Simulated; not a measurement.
Starting geometry of a relaxation: C2H6GaN (intended: SMILES [H]/N=[CH]\[GaH][CH3]), torsions set: N2-C3-Ga4-C5 = 120 deg, C3-Ga4-C5-H8 = 180 deg.

```xyz
10

H      2.5206     1.2444    -0.3416
N      2.5633     0.2767    -0.7127
C      1.5718    -0.4858    -0.4367
Ga     0.0375     0.1600     0.6458
C     -1.8109     0.1969    -0.0285
H      1.5765    -1.5164    -0.8092
H      0.0679    -0.4398     2.1968
H     -2.5084     0.5846     0.7149
H     -2.1100    -0.8423    -0.2663
H     -1.9081     0.8218    -0.9625
```
Charge 0, spin multiplicity 1.

Problem. Describe the outcome of relaxing it with PBE/def2-TZVP, restricted as run.

Solution. After 27 energy evaluations the energy has fallen by 58.6 kJ/mol and the intended bonds are there. The end point (C1, nearly Cs): probably a shallow saddle point (43i cm⁻¹; another run reaches a lower structure with the same bonds). The set torsions now read -180, -178°. The lowest imaginary mode moves mainly H9, H10, H8.
Followed downhill from there, the structure relaxes by a further 0.38 kJ/mol and now the bonds are those of the previous point (now against before: another conformation, C–Ga–C–H torsions 0/1/120/123° against 0/56/61/178°). The end point (Cs): minimum. The set torsions now read -180, -123°.

Final geometry:
```xyz
10

H      2.8044     0.1837     0.6761
N      2.7595    -0.0301    -0.3363
C      1.5407    -0.1300    -0.7260
Ga    -0.0371     0.1051     0.5029
C     -1.9423    -0.0351    -0.0120
H      1.4132    -0.3581    -1.8009
H      0.4293     0.4258     1.9899
H     -2.4661     0.9003     0.2364
H     -2.4254    -0.8361     0.5681
H     -2.0780    -0.2433    -1.0807
```

The multiplicity was held at 1; other spin states were not compared, and one may lie lower. Bonds are judged by distance (1.2 times the sum of covalent radii, 1.32 for bridging hydrogen, 1.5 where pieces are held stiffly; atoms across a flat four-ring of two O, N, S or halogen bridges, and doubly bridged s-block atoms, are not joined).
